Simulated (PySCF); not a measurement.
Isomers of C3H6B2, mass 64.066 u with the commonest isotopes. Method: PBE0-D3(BJ)/def2-SVP geometry optimisation, gas phase in PySCF 2.14.0. One conformer each, none proved a minimum here; rigid rotors.

Question: Order these by radius of gyration √(Σ m r²/M), largest first.
A. `[BH2:1][CH:2]([BH2:3])[C:4]#[CH:5]` with H–B1–C2–B3 58° and -122°, B1–C2–B3–H 122° and -58°
B. `[BH2:1][BH:2][CH:3]1[CH:4]=[CH:5]1` with B1–B2–C3–C4 150°
C. `[BH2:1][CH2:2][BH:3][C:4]#[CH:5]` with H–B1–C2–B3 118° and -62°, B1–C2–B3–C4 -107°

Answer: C (1.878 Å), B (1.775 Å), A (1.688 Å).

Question: Order these by rotational constant B, largest first.
A. `[BH2:1][CH:2]([BH2:3])[C:4]#[CH:5]` with H–B1–C2–B3 58° and -122°, B1–C2–B3–H 122° and -58°
B. `[BH2:1][BH:2][CH:3]1[CH:4]=[CH:5]1` with B1–B2–C3–C4 150°
C. `[BH2:1][CH2:2][BH:3][C:4]#[CH:5]` with H–B1–C2–B3 118° and -62°, B1–C2–B3–C4 -107°

Answer: A (3721 MHz), B (2738 MHz), C (2454 MHz).

Question: Order these by out-of-plane moment Σ m c² = (Ia + Ib − Ic)/2, largest first.
A. `[BH2:1][CH:2]([BH2:3])[C:4]#[CH:5]` with H–B1–C2–B3 58° and -122°, B1–C2–B3–H 122° and -58°
B. `[BH2:1][BH:2][CH:3]1[CH:4]=[CH:5]1` with B1–B2–C3–C4 150°
C. `[BH2:1][CH2:2][BH:3][C:4]#[CH:5]` with H–B1–C2–B3 118° and -62°, B1–C2–B3–C4 -107°

Answer: C (12.43 u·Å²), B (9.89 u·Å²), A (5.77 u·Å²).

| SMILES | point group | Ia (u·Å²) | Ib (u·Å²) | Ic (u·Å²) | κ | μa (D) | μb (D) | μc (D) |
| --- | --- | --- | --- | --- | --- | --- | --- | --- |
| BBC1C=C1 | Cs | 27.08 | 184.59 | 191.90 | -0.99 | 1.63 | 0.00 | 0.14 |
| BCBC#C | C1 | 32.44 | 205.95 | 213.54 | -0.99 | 0.55 | 0.02 | 0.80 |
| BC(B)C#C | Cs | 52.40 | 135.82 | 176.69 | -0.75 | 0.30 | 0.00 | 0.60 |

Cost: 3 timed runs behind this (PBE0-D3(BJ)/def2-SVP geometry optimisation; inputs of 11 atoms) needed 18 to 35 s of wall time each, on one thread of Arm Neoverse V2 (where recorded). Some hosts were shared with other jobs.
